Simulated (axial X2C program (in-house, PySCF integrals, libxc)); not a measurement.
## Worked dissociation energy of NaAt⁺: CCSD(T), with spin–orbit coupling

All values were computed with an in-house all-electron X2C program for linear molecules (integrals from PySCF). Two-component (2c) means X2C with spin–orbit coupling and atomic mean-field two-electron Coulomb and Gaunt terms. Basis: At dyall-cv3z [12s14p10d5f1g], Na dyall-cv3z [9s8p5d2f] (cores contracted in-house); Gaussian nuclei, density fitting, unrestricted open shells. Masses: At 209.987 u, Na 22.990 u.

Molecular state: Ω = 3/2 (⟨Sz⟩ = 0.50, ⟨Lz⟩ = 1.00 at HF).

Correlated methods: 7 electrons correlated (number of frozen shells: At 5 s, 4 p, 3 d, 1 f; Na 2 s, 1 p), 255 virtual spin orbitals or spinors in MP2, 62 natural virtuals in coupled cluster.

| Item | Value |
| --- | --- |
| E(At) (2M_J = 3) | -22878.536988 hartree |
| E(Na+) (2M_J = 0) | -161.870902 hartree |
| E(NaAt⁺) at Re | -23040.425273 hartree |
| ωe | 124.6 cm⁻¹ |
| ωexe | 1.13 cm⁻¹ |

Problem. Work out De and D0.

Solution. De = -22878.536988 + (-161.870902) − (-23040.425273) = 0.01738 hartree = 0.473 eV. The zero-point energy is ωe/2 − ωexe/4 = 62 cm⁻¹ = 0.008 eV, so D0 = 0.465 eV.

Occupations by symmetry block were frozen at the best pattern of an incomplete PBE0 search. De is counted from the lowest determinant-based energies of the atoms at the same level, without counterpoise correction. Coupled cluster ran in a truncated set of natural virtual spinors; the MP2 energy of the rest was added. (T) has no such correction and the atoms are truncated less, which lowers De at CCSD(T) by a hundredth of an eV or more. With the outer-core shells frozen, correlated bond lengths of heavy atoms tend to come out a few hundredths of an ångström too long. Other states lie close and PBE0, whose exact exchange favours high spin, may order them wrongly; the determinant shown need not be the ground state. The nearest other 2c determinant of the search, Ω = 1/2, lies 0.44 eV up at the distance of the search.

Each atomic determinant is the lowest at this level and need not be a pure J level. Totals compare only within one Hamiltonian and basis.

Time and hardware: the calculation behind this (2 atoms in its input) took 13 s (wall time) on one thread of Arm Neoverse V1. The host was shared with other jobs.
